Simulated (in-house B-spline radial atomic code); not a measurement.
A run on Ac- that did not converge. Method: scalar-relativistic (X2C) HSE06, spin-polarised, spherical fractional occupations, exact exchange averaged over the configuration, Fermi nucleus of rms radius 5.66974 fm; computed with an all-electron radial atomic-structure program (B-spline basis).

Command:
```bash
python run_scf.py task.json out
```
Settings (nuclear radius in fm, mass in u):
```
Z                89
configuration    [Rn] 6d2 7s2
hamiltonian      x2c
method           hse06
spin_polarised   True
nucleus          fermi
rms_radius       5.66974
atomic_mass      227.02775
speed_of_light   137.035999084
exact_exchange   averaged over the configuration
```

First and last ten iterations of the last attempt (damped for 15 steps, keeping 80 % of the old Fock matrix, then DIIS):
```
 iter        energy (Eh)    residual
    1      -25709.588981    1.25e+00
    2      -25710.702409    1.10e-01
    3      -25710.989316    8.09e-02
    4      -25711.151465    5.98e-02
    5      -25711.240174    4.43e-02
    6      -25711.286593    3.28e-02
    7      -25711.309634    2.44e-02
    8      -25711.114932    2.31e-02
    9      -25711.294119    1.42e-02
   10      -25711.311825    1.10e-02
  111      -25711.316445    7.02e-03
  112      -25711.117392    2.46e-02
  113      -25711.107843    2.57e-02
  114      -25711.101744    2.66e-02
  115      -25711.101777    2.65e-02
  116      -25711.099967    2.67e-02
  117      -25711.316413    7.01e-03
  118      -25711.316632    6.91e-03
  119      -25711.320488    4.89e-03
  120      -25711.101301    2.66e-02
 not converged after 120 iterations
```

The smallest residual met was 3.9e-03; the threshold is about 9e-07. No energy from this run should be used. Time taken, with all properties: 20 s on 1 thread of Intel(R) Xeon(R) 6975P-C, on a shared host.
